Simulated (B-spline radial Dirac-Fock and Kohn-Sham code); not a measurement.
# The At-like isoelectronic sequence (85 electrons), Z = 85 to 95

Calculated with a B-spline atomic structure program, using Dirac-Fock energy differences between relaxed states, corrected for Breit and QED terms. Binding energies in eV, tabulated ground configurations. Correlation energy is missing from these numbers.

```tsv
ion	configuration	2p1/2	3d5/2	4f7/2	5s	outermost level	NIST ionisation energy
At	[Xe] 4f14 5d10 6s2 6p5	16784.4	2789.7	206.9	206.4	9.84 (6p)	9.31751
Rn⁺	[Xe] 4f14 5d10 6s2 6p5	17346.8	2903.3	239.8	232.4	19.78 (6p)	18.99 ± 0.06
Fr²⁺	[Xe] 4f14 5d10 6s2 6p5	17924.5	3020.7	275.2	260.6	31.18 (6p)	33.5 ± 1.5
Ra³⁺	[Xe] 4f14 5d10 6s2 6p5	18517.8	3141.6	312.8	290.8	43.88 (6p)	41 ± 1.7
Ac⁴⁺	[Xe] 4f14 5d10 6s2 6p5	19127.0	3265.9	352.6	322.8	57.77 (6p)	55 ± 1.9
Th⁵⁺	[Xe] 4f14 5d10 6s2 6p5	19752.1	3393.6	394.5	356.6	72.80 (6p)	69.1 ± 2
Pa⁶⁺	[Xe] 4f14 5d10 6s2 6p5	20393.8	3524.6	438.3	392.2	88.90 (6p)	85.1 ± 2
U⁷⁺	[Xe] 4f14 5d10 6s2 6p5	21052.2	3658.8	484.1	429.4	106.1 (6p)	101 ± 2.1
Np⁸⁺	[Xe] 4f14 5d10 5f1 6s2 6p4	21723.6	3790.9	526.8	463.6	111.7 (5f)	–
Pu⁹⁺	[Xe] 4f14 5d10 5f3 6s2 6p2	?	?	?	?	?	?
Am¹⁰⁺	[Xe] 4f14 5d10 5f3 6s2 6p2	23117.6	4062.1	615.5	535.2	151.5 (5f)	163 ± 8
```

Task: Fill in the row of Pu⁹⁺.

Result: 2p1/2 22407.2, 3d5/2 3920.0, 4f7/2 565.4, 5s 494.0, outermost 128.1 (5f), NIST 139 ± 7 eV.

NIST's values are for the lowest levels; a dash marks a value that is missing or belongs to another shell. Their kind here: measured, semi-empirical, theoretical. Where a p, d or f shell is open in either ion the computed value averages over both j values and all terms, while the table refers to the lowest levels; that difference holds spin-orbit splitting (largest in heavy or highly charged ions), term energies where several electrons share open shells, and correlation, and it can reach 10 % or more.
